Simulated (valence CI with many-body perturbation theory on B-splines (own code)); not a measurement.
# Sensitivity of CI+MBPT for Ra67+

Computed by configuration interaction combined with many-body perturbation theory (CI+MBPT): three valence electrons over a frozen Dirac-Fock core [Ar], a basis of 6 s, 6 p, 5 d, 5 f, 1 g functions for each j, with the one-electron correlation potential Σ1, the two-electron term Σ2, the three-electron term Σ3, Breit, model QED; selected CI, second order for the rest, scaled by the run's own slope (own B-spline code, finite nucleus).

No measured spectrum was set against this ion. As an estimate, large intervals hold to a few tenths of a per cent, small ones and those within an open d or f shell to about a per cent. The list stops below the first excitations out of the core. Only levels of the ground parity were solved; by the run's estimate the other parity begins above the list, which can be wrong where configurations are misplaced.

The reference run has the lowest level (3d3/2^3) J=3/2 and an ionisation energy of 7894.89 eV. Its largest variational space holds 2120 state functions.

Levels are named by their leading jj configuration (3d3/2^4 stands for four electrons in 3d with j = 3/2), which in mixed levels can hold well under half, so a name can repeat and another be missing. Letters in brackets count levels of one name in rising energy.

Changed runs:
A. Breit term on → off; QED terms on → off
B. logarithmic knot step 0.27 → 0.33
C. Davidson tolerance 2e-05 → 0.0003
D. logarithmic knot step 0.27 → 0.8 (bad on purpose)

Excitation energies of the reference run in cm⁻¹, and shifts in cm⁻¹:

| Level | Reference | A | B | C | D |
| --- | --- | --- | --- | --- | --- |
| (3d3/2^2 3d5/2) J=5/2 [a] | 1263830 | +26484 | 0 | 0 | +64 |
| (3d3/2^2 3d5/2) J=3/2 | 1324280 | +22066 | 0 | 0 | +63 |
| (3d3/2^2 3d5/2) J=9/2 | 1354320 | +49064 | 0 | 0 | +67 |
| (3d3/2^2 3d5/2) J=7/2 | 1364820 | +41599 | 0 | 0 | +66 |
| (3d3/2^2 3d5/2) J=1/2 | 1378990 | +25667 | 0 | 0 | +63 |
| (3d3/2^2 3d5/2) J=5/2 [b] | 1629710 | +23677 | +0.1 | 0 | +69 |
| Ionisation energy (eV) | 7894.89 | +8.90 | -0.0018 | 0 | +0.05 |

No effect on these energies: C.

Run times: 5 timed runs behind this needed 17 to 24 s of wall time each (median 24 s), on one thread of Arm Neoverse N1. The hosts were shared with other jobs.
